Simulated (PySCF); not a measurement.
Compound: SiHMe2(OAc), C4H10O2Si.
Structure used (PBE0-D3(BJ)/def2-SVP), in Å, numbered top down from 1:
```
atom  x, y, z in Å
Si1    0.7311    0.6645    0.4238
H2     0.8575    0.6670    1.9096
C3     2.4055    0.4931   -0.3808
H4     2.3103    0.4416   -1.4764
H5     2.9148   -0.4202   -0.0376
H6     3.0453    1.3547   -0.1331
C7    -0.2135    2.1462   -0.1978
H8     0.3194    3.0766    0.0548
H9    -1.2109    2.1754    0.2638
H10   -0.3309    2.1056   -1.2920
O11   -0.0714   -0.7934   -0.0349
C12   -1.2959   -1.0648    0.4278
C13   -1.8093   -2.3895   -0.0530
O14   -1.9035   -0.3084    1.1441
H15   -2.7716   -2.6129    0.4204
H16   -1.0765   -3.1785    0.1680
H17   -1.9290   -2.3575   -1.1464
```

Method used: delta-SCF UKS SCAN, pcX-2 on the ionised atom, pcseg-1 elsewhere, spin-free X2C in PySCF 2.14.0. Each binding energy is the total energy of the core-ionised species, with the hole localised on one atom, minus that of the ground state; both are solved self-consistently, so orbital relaxation is included.

Some binding energies are withheld.

```tsv
atom(s)	bonded to	level	binding energy (eV)
C3/C7	3 H and Si	C 1s	290.29
C12	2 O and C	C 1s	294.55
C13	C and 3 H	C 1s	291.21
O11	C and Si	O 1s	538.54
O14	C	O 1s	?
Si1	O, 2 C and H	Si 1s	?
Si1	O, 2 C and H	Si 2p3/2	?
```

Fill in Si 2p3/2 for Si1.

107.07 eV (silicon bonded to 2 C, O and H), with 2p1/2 at 107.70 eV.

What is the Si 1s binding energy of Si1?

1846.97 eV (silicon bonded to 2 C, O and H).

Fill in O 1s for O14.

537.51 eV (oxygen bonded to C). The other listed O 1s value is that of O11; the shift against it is -1.03 eV.

The listed C 1s values span 4.26 eV, from C3/C7 (bonded to 3 H and Si) to C12 (bonded to 2 O and C). The widest gap between neighbouring values is 3.34 eV, between 291.21 and 294.55 eV.

Which photon energy gives electrons from Si 2p3/2 of Si1 a kinetic energy of 20 eV, and what is their de Broglie wavelength?

hν = 107.07 + 20 = 127.07 eV, recoil neglected; λ = 12.264 Å/√(E/eV) = 2.74 Å.

Topologically equivalent atoms share the value of their first member; where this conformer doesn't relate them by symmetry, their own values could differ. Spin–orbit coupling isn't in the SCF: each 2p doublet comes from a relaxed spin-free hole plus a matrix of the shell (mean-field spin–orbit coupling and the ground-state 2p splitting), with 2p3/2 averaged over its two sublevels. 2p1/2 minus 2p3/2 (ligand field included): Si 0.63 eV. Geometry: PBE0-D3(BJ)/def2-SVP, one conformer, isolated molecule.

Time and hardware: the PySCF run behind this (17 atoms in its input) took 1.7 min of wall time on one thread of AMD EPYC, with a peak memory of 0.72 GiB. The host was shared with other jobs.
